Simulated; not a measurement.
Species: the mendelevium ion Md3+. Configuration: [Rn] 5f12.

Method: Dirac Kohn-Sham, LDA (Slater exchange, Perdew-Wang correlation), spin-unpolarised, spherical densities, point nucleus; open shells fill j = l - 1/2 first; computed with a radial shooting solver on a logarithmic mesh with Libxc functionals.

Energy parts (eV):
total: -975225.04
kinetic: 1274613.49
electron-nucleus: -2590536.01
Hartree: 355777.39
exchange-correlation: -15079.90

Orbitals (lengths in bohr, moments of r in powers of bohr):
orbital  occ.  eigenvalue (eV)      <r>
1s1/2       2        -146167.4  0.01178
2s1/2       2        -28341.99  0.04855
2p1/2       2        -27397.10  0.03876
2p3/2       4        -21233.47  0.05032
3s1/2       2        -7379.338   0.1272
3p1/2       2        -6952.615   0.1188
3p3/2       4        -5497.799   0.1395
3d3/2       4        -4852.915   0.1196
3d5/2       6        -4576.062   0.1255
4s1/2       2        -1997.746   0.2743
4p1/2       2        -1801.078   0.2712
4p3/2       4        -1404.088   0.3106
4d3/2       4        -1101.239   0.3039
4d5/2       6        -1031.338   0.3150
4f5/2       6        -631.8327   0.2971
4f7/2       8        -612.2927   0.3024
5s1/2       2        -484.2839   0.5554
5p1/2       2        -402.8004   0.5717
5p3/2       4        -298.3586   0.6542
5d3/2       4        -181.1236   0.7130
5d5/2       6        -165.7538   0.7409
6s1/2       2         -91.7491    1.216
6p1/2       2         -67.1069    1.345
6p3/2       4         -50.3415    1.600
5f5/2       6         -36.8695    1.021
5f7/2       6         -34.5969    1.054
7s1/2       0         -24.9863    2.856
6d3/2       0         -24.5488    2.215
6d5/2       0         -23.3493    2.315
7p1/2       0         -19.2822    3.292
7p3/2       0         -16.4729    3.765
6f5/2       0          -8.8927    4.835
6f7/2       0          -8.8277    4.890

The highest occupied level is 5f7/2 at -34.597 eV. Summed over all electrons, <r^2> = 47.63 bohr^2, which gives a Langevin (diamagnetic) susceptibility term of -37.7 x 10^-6 cm^3/mol.

Cost: the calculation behind this took 0.25 s on one thread (processor not recorded).
